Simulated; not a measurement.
CH3FOSi can be A, `O=C[SiH2]F`, or B, `FC1O[SiH2]1`.

Isolated molecules relaxed with PBE0-D4/def2-TZVP; ΔE leaves out vibrations. CCSD(T)/CBS adds triple-zeta CCSD(T) − MP2 to the extrapolated MP2 energy (def2 sets, frozen cores). Functionals use def2-TZVPP. B3LYP here is the variant with VWN-RPA as its local correlation; programs differ in this. Each species was taken in one conformer, which may not be the lowest.

Which is lower in electronic energy at CCSD(T)/CBS, and by how much? (Best estimate.)

Computed: A, by 39.6 kcal/mol.

Give E(B) − E(A) in kcal/mol with MP2/def2-TZVPP, PBE-D4, PBE0-D4, CCSD(T)/def2-SVP, B3LYP-D4, CCSD(T)/def2-TZVPP, LDA (SPW92). (Estimate.)

The calculation gave: MP2/def2-TZVPP 39.5, PBE-D4 33.5, PBE0-D4 34.6, CCSD(T)/def2-SVP 41.3, B3LYP-D4 39.5, CCSD(T)/def2-TZVPP 39.7, LDA (SPW92) 26.7. None reverses the order clearly.

Does the order hold for the free energy at 298.15 K (harmonic terms from PBE0-D4)? (An estimate is asked.)

Computed: Yes: G(B) − G(A) = +41.9 kcal/mol, for one conformer each.

Largest T1 diagnostic: 0.015.

From BLYP to BHLYP (50 % exact exchange), in def2-TZVPP and without D4, E(B) − E(A) moves by +1.4 kcal/mol. In def2-TZVPP, CCSD(T) changes the Hartree–Fock value by −7.5 kcal/mol (the triples alone add −0.9 kcal/mol) and MP2 changes it by −7.7 kcal/mol.

Wall times of runs on species here (7 atoms): PBE-D4/def2-TZVPP single point (2 runs), 1.7 to 2.2 s each; CCSD(T)/def2-SVP single point (2 runs), 1.9 to 2.9 s each; PBE0-D4/def2-TZVP relaxation (2 runs), 19 to 21 s each; PBE0-D4/def2-TZVP vibrational analysis (2 runs), 62 to 78 s each. They ran on 2 threads of AMD EPYC 7B13 or Arm Neoverse V1. The hosts were shared, so the times are rough. The program was a development build.
